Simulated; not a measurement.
CHNSi, SMILES `N#C[SiH]` (charge 0, multiplicity 3).

Cartesian coordinates (Å):
```xyz
4

N      1.9529    -0.2361     0.0224
C      0.8401     0.0150    -0.1844
Si    -0.8546     0.4882    -0.5784
H     -1.9384    -0.2671     0.0935
```
Charge 0, spin multiplicity 3.

Task: Give the CASSCF energy and the corrected energy for frozen-core fic-MRCISD+Q@CASSCF(2e,2o)/cc-pVTZ // PBE0-D3(BJ)/def2-TZVP.

Result: 
A triplet with two electrons in two orbitals is a single configuration, so the natural occupations are 1.00, 1.00 by construction and the CASSCF energy equals the ROHF energy, -381.7933 Ha. The corrected energy is -382.2282 Ha and the weight of the reference is 0.880.
